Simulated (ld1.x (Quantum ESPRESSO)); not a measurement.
**What one change does to a pseudopotential (Po (Z = 84), TM)**

Po (Z = 84), norm-conserving Troullier–Martins (Kleinman–Bylander form), made with ld1.x (Quantum ESPRESSO) 7.5 (PBEsol, scalar-relativistic). Core [Xe] 4f14 5d10, reference 6s2 6p3.5 (charge +0.5). Waves: 6s (bound): rc 1.90 bohr; 6d channel at -0.1 Ry: rc 2.50 bohr; 6p (bound): rc 2.35 bohr. Local part: the p channel. Core correction: none.

All-electron outer shells of the reference configuration (PBEsol, scalar-relativistic, ld1.x):

```json
{"shell": "5d", "level (eV)": "-37.31", "outermost node (bohr)": "0.50", "outermost maximum (bohr)": "0.99"}
{"shell": "6s", "level (eV)": "-20.88", "outermost node (bohr)": "0.96", "outermost maximum (bohr)": "1.79"}
{"shell": "6p", "level (eV)": "-9.21", "outermost node (bohr)": "1.11", "outermost maximum (bohr)": "2.27"}
```

Change: local potential all-electron potential smoothed inside 2.05 bohr (lloc = -1).

Cutoffs: the cutoffs (Ry, on a coarse ladder) from which the occupation-weighted sum of valence levels, in a spherical-Bessel basis at the reference potential, stays within 10 and 1 mRy of its value at 400 Ry; they do not see the model core or the augmentation charge, which bear on the density cutoff. Errors are all-electron minus pseudo energies relative to the spin-unpolarised reference configuration.

**Question.** How do hardness, ghosts and transferability respond?

**Answer.** The potential gets neither clearly harder nor softer (30 Ry and 50 Ry → 30 Ry and 50 Ry); the s channel binds one level more than in the base; of the 7 tests that both files solve, the error grows in 4 and shrinks in 2 by more than 15 % and 0.3 meV (median size 4.3 → 3.0 meV); the range in which the s phases agree narrows (upper end 1.4 → -0.6); the range in which the p phases agree narrows (upper end 2.8 → 1.3); neither file shows a bound ghost.

| quantity | base | changed |
| --- | --- | --- |
| cutoff, loose | 30 Ry | 30 Ry |
| cutoff, tight | 50 Ry | 50 Ry |
| loose cutoff by channel (10 mRy a level) | s 25 Ry, p 10 Ry | s 15 Ry, p 10 Ry |
| bound ghosts | none | none |
| error for 6s2 6p4, meV [ΔE -3.70 eV] | +1.2 | +2.0 |
| error for 6s2 6p3, meV [ΔE 5.55 eV] | -3.6 | -2.4 |
| error for 6s2 6p2, meV [ΔE 22.60 eV] | -23 | -0.6 |
| error for 6s1 6p5, meV [ΔE 7.79 eV] | +4.3 | +5.0 |
| error for 6s0 6p6, meV [ΔE 19.61 eV] | +26 | +29 |
| error for 6s2 6p0, meV [ΔE 82.78 eV] | -64 | +285 |
| error for 6s2 6p4.3, meV [ΔE -5.09 eV] | +1.2 | +3.0 |
| s: phases at 2.69 bohr within 0.05 rad from the reference energy up to (Ry; the scan ends near 5) | 1.4 | -0.6 |
| p: phases at 2.69 bohr within 0.05 rad from the reference energy up to (Ry; the scan ends near 5) | 2.8 | 1.3 |
| d: phases at 2.69 bohr within 0.05 rad from the reference energy up to (Ry; the scan ends near 5) | 0.5 | 0.4 |

Of two timed runs behind this, the shorter took 4.2 s of wall time and the longer 6.5 s, on one thread (processor not recorded).
